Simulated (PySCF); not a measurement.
Isomers of C5H14Sn, from PBE0-D3(BJ)/def2-SVP geometry optimisation, gas phase, def2 core potentials past Kr (PySCF). One conformer each, no zero-point energy, no frequencies.

Question: Which isomer lies lowest at this level?
A. SnH2Me(nBu) (`C(C)C[CH2][SnH2][CH3]`): A = 5542, B = 683.3, C = 642.7 MHz, dipole 0.84 D
B. SnEtMe3 (`C[CH2][Sn]([CH3])([CH3])[CH3]`): A = 2388, B = 1465, C = 1464 MHz, dipole 0.10 D
C. SnH2Me(tBu), `[H][Sn]([H])([CH3])[C](C)(C)C`: A = 2971, B = 1333, C = 1183 MHz, dipole 0.81 D

Answer: B. That is SnEtMe3 (`[CH3][Sn]([CH2]C)([CH3])[CH3]`), 6.9 kcal/mol below the next.

```
                       SMILES  mapped SMILES      E (Eh)  relative (kcal/mol)  relative (kJ/mol)  dipole (D)
C[CH2][Sn]([CH3])([CH3])[CH3]              –  -412.87234                  0.0                0.0        0.10
[H][Sn]([H])([CH3])[C](C)(C)C              –  -412.86130                  6.9               29.0        0.81
  [H][Sn]([H])([CH3])[CH2]CCC              –  -412.86099                  7.1               29.8        0.84
```

Cost: 3 timed runs behind this (PBE0-D3(BJ)/def2-SVP geometry optimisation; inputs of 20 atoms) took 3.7 to 4.6 min of wall time each, on one thread of AMD EPYC or Intel Xeon at 2.5 GHz. The hosts were shared with other jobs.
